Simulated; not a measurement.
The osmium ion Os3+, configuration [Xe] 4f14 5d4.5 6d0.5 (fractional occupations, a model configuration).

Method: Dirac Kohn-Sham, PBE, spin-unpolarised, spherical densities, point nucleus; open shells fill j = l - 1/2 first; computed with a radial shooting solver on a logarithmic mesh with Libxc functionals.

Energy parts (hartree):
| part | energy |
|---|---|
| total | -17279.4282 |
| kinetic | 19621.4731 |
| electron-nucleus | -43213.6342 |
| Hartree | 6652.5505 |
| exchange-correlation | -339.8176 |

Orbitals (lengths in bohr, moments of r in powers of bohr; <r^-3> diverges for s and p1/2; r(max) is where P^2 peaks):
orbital	occ.	eigenvalue (hartree)	<r^-3>	r(max)	<1/r>	<r^4>
1s1/2	2	-2712.258	-	0.01102	90.52	5.119e-07
2s1/2	2	-473.0475	-	0.06358	22.11	0.00007579
2p1/2	2	-452.8873	-	0.04710	22.06	0.00004544
2p3/2	4	-396.6083	17910	0.05415	18.31	0.00006780
3s1/2	2	-111.0376	-	0.1790	8.116	0.002782
3p1/2	2	-102.0359	-	0.1674	8.027	0.002444
3p3/2	4	-89.76256	4097	0.1818	7.055	0.003286
3d3/2	4	-74.71570	711.4	0.1421	6.951	0.002210
3d5/2	6	-72.05766	599.1	0.1461	6.724	0.002417
4s1/2	2	-24.42079	-	0.4052	3.419	0.06429
4p1/2	2	-20.64556	-	0.4044	3.308	0.06964
4p3/2	4	-17.76278	963.8	0.4344	2.970	0.09337
4d3/2	4	-11.57664	148.0	0.4295	2.760	0.1166
4d5/2	6	-11.04275	122.0	0.4389	2.680	0.1278
5s1/2	2	-4.59970	-	0.9139	1.353	1.855
5p1/2	2	-3.43037	-	0.9731	1.228	2.710
4f5/2	6	-3.21427	23.63	0.4032	2.259	0.3071
4f7/2	8	-3.11106	22.49	0.4080	2.227	0.3272
5p3/2	4	-2.97243	151.0	1.053	1.111	3.775
5d3/2	4	-1.41204	13.76	1.293	0.8292	13.08
5d5/2	0.5	-1.36359	11.15	1.328	0.8047	14.55
6s1/2	0	-1.18445	-	2.204	0.5297	62.13
6p1/2	0	-0.91528	-	2.532	0.4549	112.5
6p3/2	0	-0.84884	22.40	2.731	0.4222	146.8
6d3/2	0.5	-0.52472	2.119	3.872	0.3072	544.5
6d5/2	0	-0.51711	1.785	3.944	0.3029	577.3

The highest occupied level is 6d3/2 at -14.278 eV. The configuration is held as typed, so some empty levels lie below it. Summed over all electrons, <r^2> = 44.48 bohr^2, which gives a Langevin (diamagnetic) susceptibility term of -35.2 x 10^-6 cm^3/mol.

Cost: the run behind this needed 0.28 s on one thread (processor not recorded).
